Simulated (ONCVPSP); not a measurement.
# Building the ONCV potential for Am (Z = 95) (LDA (Perdew-Zunger), scalar-relativistic).

* Element: americium
* Generator: ONCVPSP 4.0.1
* Type: optimised norm-conserving Vanderbilt (ONCV)
* Functional: LDA (Perdew-Zunger)
* Relativity: scalar-relativistic
* Frozen core: [Xe] 4f14 5d10 6s2
* Valence charge: 15
* Reference configuration: 5f7 6p6 7s2
* Partial waves: 7s: rc 2.55 bohr, ncon 3, nbas 7, qcut 2.5 1/bohr, 2 projectors, debl 1.8 Ha; 6p: rc 2.60 bohr, ncon 4, nbas 8, qcut 4.4 1/bohr, 2 projectors, debl 2.4 Ha; d scattering state at 0.42 Ha: rc 2.25 bohr, ncon 4, nbas 7, qcut 4.1 1/bohr, 1 projector; 5f: rc 1.15 bohr, ncon 5, nbas 9, qcut 10.3 1/bohr, 2 projectors, debl 3.7 Ha
* Local potential: polynomial inside 0.95 bohr (lpopt 5, dvloc0 -1 Ha)
* Core correction: polynomial model core, fcfact 0.6

All-electron outer shells of the reference configuration (LDA (Perdew-Zunger), scalar-relativistic, ld1.x):

```csv
shell,level (eV),outermost node (bohr),outermost maximum (bohr)
6p,-23.03,0.83,1.52
7s,-4.07,1.66,3.39
5f,-2.68,0.41,0.96
```

Q: Does the generator finish with these settings?

A: No. ONCVPSP 4.0.1 stopped with "ERROR pspot: first pseudo wave function has node, program will stop": the optimised pseudo-wave of the first projector has a node, so the radial equation cannot be inverted for a potential. It happened in the s channel.

Cost: the ONCVPSP run behind this lasted 0.43 s of wall time on one thread (processor not recorded).
